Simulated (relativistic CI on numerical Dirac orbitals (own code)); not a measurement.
# Fm LXX: q coefficients and field-shift factors

These numbers are calculated, not measured: Dirac-Coulomb-Breit CI, KLI orbitals optimised for each configuration, derivatives by finite differences, unscaled Slater integrals, QED left out (own radial code, finite nucleus).

Configurations in the expansion (outside the closed core [Ar] 3d10): 4s2 4p, 4s2 4d, 4s 4p2, 4p3, 4s2 4f, 4s 4p 4d, 4s 4p 4f, 4p 4d2. Levels of other configurations are missing.

With x = (α/α₀)² − 1 an excitation energy changes as ω = ω₀ + qx; K = 2q/ω₀ is the relative enhancement. Terms are leading LS components, so labels can repeat. The field-shift factor is F = δν/δ⟨r²⟩ for the transition from the lowest level.

Lowest level 4s2 4p 2P°_1/2.

| Level | ω₀ (cm⁻¹) | q (cm⁻¹) | F (GHz/fm²) |
| --- | --- | --- | --- |
| 4s 4p2 4P_1/2 | 1440440 | 446000 | -28400 |
| 4s2 4p 2P°_3/2 | 4038405 | 6.064e+06 | -5250 |
| 4s 4p2 4P_3/2 | 5287537 | 6.481e+06 | -33300 |
| 4s 4p2 2D_5/2 | 5405209 | 6.491e+06 | -33200 |
| 4s 4p2 2D_3/2 | 5559828 | 6.466e+06 | -31900 |
| 4s 4p2 2P_1/2 | 5585955 | 6.474e+06 | -33400 |
| 4s2 4d 2D_3/2 | 6165908 | 6.244e+06 | -6500 |
| 4s2 4d 2D_5/2 | 6932571 | 7.074e+06 | -5120 |
| 4p3 2P°_3/2 | 6965584 | 6.929e+06 | -59800 |
| 4s 4p 4d 4F°_3/2 | 7281447 | 6.644e+06 | -33800 |
| 4s 4p 4d 4F°_5/2 | 7392875 | 6.665e+06 | -33300 |
| 4s 4p 4d 4D°_1/2 | 7565307 | 6.676e+06 | -33300 |
| 4s 4p 4d 2P°_3/2 | 7599375 | 6.695e+06 | -34200 |

At this charge energies of transitions that change n are usually good to better than 1 %, and those within a shell (Δn = 0) to a few per cent.

Question: Which transition from the lowest level has the largest |K|?

Answer: 4s2 4p 2P°_3/2 at 4038405 cm⁻¹, K = 3.
